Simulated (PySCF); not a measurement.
Chain-length series, carbosilane methoxy/cyano (end groups after the name). Gas-phase values, no solvent. One relaxed conformer stands for each flexible species; it need not be the lowest. Strings in code marks are SMILES.

The T1 excitation (TDA) from two functionals at the same geometries (B3LYP-D3(BJ)/def2-SVP), both in PySCF: PBE-D3(BJ)/def2-TZVP and CAM-B3LYP-D3(BJ)/def2-TZVP. Excitations are Tamm–Dancoff values on a coarser integration grid. The basis has no diffuse functions, so Rydberg states are missing or too high.

| species | PBE-D3(BJ)/def2-TZVP (eV) | CAM-B3LYP-D3(BJ)/def2-TZVP (eV) |
|---|---|---|
| n = 1 (`N#CC[SiH2]OC`) | 5.99 | 6.21 |
| n = 2 (`O([SiH2]C[SiH2]CC#N)C`) | 5.65 | 6.20 |
| n = 3 (`C([SiH2]OC)[SiH2]C[SiH2]CC#N`) | 5.66 | 6.20 |

Over these rows, drawn at random from the members with no instability flagged (it was tested for open shells, ions and some series alone), PBE minus CAM-B3LYP-D3(BJ): mean -0.44 eV, from -0.55 eV to -0.22 eV.
